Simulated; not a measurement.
Results of a calculation; reference values are marked as such.
Species: Sg VIII. Configuration: [Rn] 5f13. Level of theory: Dirac Kohn-Sham, exchange-only PBE, spin-unpolarised, spherical densities, finite nucleus; open shells fill j = l - 1/2 first; Fermi nuclear charge, rms radius 5.97 fm (estimated from 0.836 A^(1/3) + 0.57 fm) (a radial shooting solver on a logarithmic mesh with Libxc functionals).

Unscreened Slater integrals over Kohn-Sham orbitals (cm^-1). Large and small components are both included.

integral          value
F0(5f7/2,5f7/2)  234660
F2(5f7/2,5f7/2)  119080
F4(5f7/2,5f7/2)   78958
F6(5f7/2,5f7/2)   58472
F0(5f7/2,6p3/2)  170600
F2(5f7/2,6p3/2)   70036
G2(5f7/2,6p3/2)   35442
G4(5f7/2,6p3/2)   28032
F0(5f7/2,5f5/2)  237340
F2(5f7/2,5f5/2)  120380
F4(5f7/2,5f5/2)   79826
G2(5f7/2,5f5/2)  120090
G4(5f7/2,5f5/2)   79668
G6(5f7/2,5f5/2)   59012
F0(5f7/2,6p1/2)  193090
G4(5f7/2,6p1/2)   43844
F0(6p3/2,6p3/2)  146650
F2(6p3/2,6p3/2)   81104
F0(6p3/2,5f5/2)  171450
F2(6p3/2,5f5/2)   69042
G2(6p3/2,5f5/2)   33472
G4(6p3/2,5f5/2)   26719
F0(6p3/2,6p1/2)  157440
G2(6p3/2,6p1/2)   77126
F0(5f5/2,5f5/2)  240120
F2(5f5/2,5f5/2)  121820
F4(5f5/2,5f5/2)   80825
F0(5f5/2,6p1/2)  194360
G2(5f5/2,6p1/2)   56115
F0(6p1/2,6p1/2)  172760

The calculation behind this took 0.28 s of wall time on one thread (processor not recorded).
